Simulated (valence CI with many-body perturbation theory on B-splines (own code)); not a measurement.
Ac67+: what the settings do

Calculated by configuration interaction combined with many-body perturbation theory (CI+MBPT): four valence electrons over a frozen Dirac-Fock core [Ar], a basis of 6 s, 6 p, 5 d, 5 f, 1 g functions for each j, with the one-electron correlation potential Σ1, the two-electron term Σ2, the three-electron term Σ3, Breit, model QED; selected CI, second order for the rest, scaled by the run's own slope (own B-spline code, finite nucleus).

No measured spectrum was set against this ion. As an estimate, large intervals hold to a few tenths of a per cent, small ones and those within an open d or f shell to about a per cent. The list stops below the first excitations out of the core. Only levels of the ground parity were solved; by the run's estimate the other parity begins above the list, which can be wrong where configurations are misplaced.

The reference run has the lowest level (3d3/2^4) J=0 and an ionisation energy of 7950.83 eV. Its largest variational space holds 7352 state functions.

Levels are named by their leading jj configuration (3d3/2^4 stands for four electrons in 3d with j = 3/2), which in mixed levels can hold well under half, so a name can repeat and another be missing.

Changed runs:
A. orbitals per symmetry with explicit Σ2 and valence Breit (the others get mean screening factors) 5 → 4
B. orbitals per symmetry with explicit Σ2 and valence Breit (the others get mean screening factors) 5 → 7; logarithmic knot step 0.27 → 0.4
C. scale of Σ1 1 → 0
D. highest l in the core sums 6 → 1 (bad on purpose)

Excitation energies of the reference run in cm⁻¹, and shifts in cm⁻¹:

| Level | Reference | A | B | C | D |
| --- | --- | --- | --- | --- | --- |
| (3d3/2^3 3d5/2) J=1 | 1313540 | -47 | +5.5 | -3410 | -344 |
| (3d3/2^3 3d5/2) J=4 | 1425460 | -74 | -4.0 | -3429 | +2588 |
| (3d3/2^3 3d5/2) J=2 | 1476030 | -42 | -2.3 | -3482 | +2218 |
| (3d3/2^3 3d5/2) J=3 | 1506220 | -32 | -3.3 | -3482 | +3244 |
| Ionisation energy (eV) | 7950.83 | -0.0069 | -0.0028 | -2.74 | -0.91 |

Timing: 5 timed runs behind this took 8.2 to 16 s of wall time each (median 14 s), on one thread of Arm Neoverse V1. The hosts were shared, so the times are rough.
